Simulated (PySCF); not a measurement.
Compound: RhCp(CO)2, C7H5O2Rh (singlet state).
Bonds: Rh1–C2, Rh1–C3, Rh1–C4, Rh1–C5, Rh1–C6, Rh1–C12, Rh1–C14, C2–C3, C2–C6, C3–C4, C4–C5, C5–C6, C12–O13, C14–O15. Hydrogens: H7 on C2; H8 on C3; H9 on C4; H10 on C5; H11 on C6.

Computed by this run: PBE0-D3(BJ)/def2-SVP geometry optimisation, gas phase, def2 core potentials past Kr in PySCF; density fitting, grid level 1; the optimiser is geomeTRIC in internal coordinates, started from a GFN2-xTB structure with every atom displaced at random (about 0.03 Å).

Step 4: E = -14422.8471 eV
```
atom  x, y, z in Å  |  force x, y, z in eV/Å
Rh1     0.0275   -0.0438   -0.8270   -0.100   0.024  -0.111
C2      1.1862    0.0986    1.0677    0.027  -0.009   0.031
C3      0.4350   -1.1192    1.1644   -0.360   0.028  -0.011
C4     -0.9363   -0.7673    1.1061    0.407  -0.062   0.027
C5     -1.0251    0.6727    1.0381   -0.019  -0.043   0.076
C6      0.2817    1.2076    1.0746    0.004   0.025   0.058
H7      2.2735    0.1642    1.0969   -0.005   0.034  -0.021
H8      0.8450   -2.1248    1.2311   -0.003  -0.005  -0.008
H9     -1.7782   -1.4559    1.1359   -0.029  -0.013  -0.016
H10    -1.9545    1.2405    1.0269    0.015   0.029  -0.040
H11     0.5515    2.2614    1.0780    0.003   0.004  -0.036
C12     1.3262   -0.0713   -2.1387    0.116   0.035  -0.043
O13     2.1318   -0.0633   -2.9552   -0.062  -0.035   0.071
C14    -1.2814   -0.0500   -2.1346   -0.068   0.030   0.008
O15    -2.1157   -0.0256   -2.9203    0.073  -0.042   0.015
```

Step 5: E = -14422.8511 eV
```
atom  x, y, z in Å  |  force x, y, z in eV/Å
Rh1     0.0219   -0.0371   -0.8265   -0.033   0.058  -0.032
C2      1.1866    0.0988    1.0697    0.009  -0.008  -0.027
C3      0.4321   -1.1195    1.1620   -0.096   0.012  -0.010
C4     -0.9321   -0.7658    1.1077    0.093  -0.115   0.018
C5     -1.0235    0.6729    1.0474   -0.002   0.073   0.009
C6      0.2834    1.2095    1.0815   -0.025  -0.053   0.034
H7      2.2737    0.1683    1.0871    0.006   0.004   0.003
H8      0.8346   -2.1289    1.2177    0.025   0.012   0.005
H9     -1.7729   -1.4582    1.1286   -0.004   0.033   0.002
H10    -1.9509    1.2436    1.0260    0.001   0.009  -0.004
H11     0.5539    2.2630    1.0739    0.003   0.004  -0.008
C12     1.3268   -0.0649   -2.1335   -0.023  -0.007   0.044
O13     2.1377   -0.0693   -2.9430    0.038  -0.006  -0.029
C14    -1.2875   -0.0491   -2.1319    0.016   0.001   0.028
O15    -2.1164   -0.0394   -2.9226   -0.007  -0.018  -0.034
```

**Question.** Estimate the geometry and energy of step 6. (The exact step hangs on the optimiser's Hessian estimate; all steps are aligned on step 5, rigid shifts and turns removed.)

**Answer.** E = -14422.8520 eV, largest force 0.071 eV/Å
```
atom  x, y, z in Å  |  force x, y, z in eV/Å
Rh1     0.0189   -0.0337   -0.8269   -0.025   0.065  -0.012
C2      1.1870    0.0982    1.0678   -0.019  -0.006  -0.028
C3      0.4303   -1.1191    1.1595    0.019  -0.027  -0.003
C4     -0.9314   -0.7659    1.1089   -0.007  -0.040   0.007
C5     -1.0241    0.6741    1.0517    0.024   0.032  -0.002
C6      0.2834    1.2081    1.0851   -0.007  -0.003   0.016
H7      2.2743    0.1686    1.0819   -0.003  -0.004   0.008
H8      0.8342   -2.1281    1.2130    0.017   0.005   0.003
H9     -1.7730   -1.4563    1.1295   -0.017   0.008   0.005
H10    -1.9501    1.2472    1.0303    0.001  -0.004   0.005
H11     0.5550    2.2614    1.0763    0.001   0.006  -0.003
C12     1.3262   -0.0623   -2.1317   -0.035  -0.016   0.039
O13     2.1396   -0.0713   -2.9386    0.036   0.001  -0.027
C14    -1.2896   -0.0491   -2.1334    0.024  -0.013   0.011
O15    -2.1136   -0.0480   -2.9293   -0.009  -0.005  -0.018
```

The energy changes by -0.0009 eV. The first-order estimate −F·Δx gives -0.0013 eV and the mean of the old and new forces, exact on a quadratic surface, -0.0009 eV. The step makes an angle of 72° with the force vector and moves no atom by more than 0.011 Å.

What follows is the cost of the whole optimisation. Time: 2.4 min of wall time; peak memory 0.95 GiB. Hardware: one thread of an Intel Xeon 6975P-C, shared host.
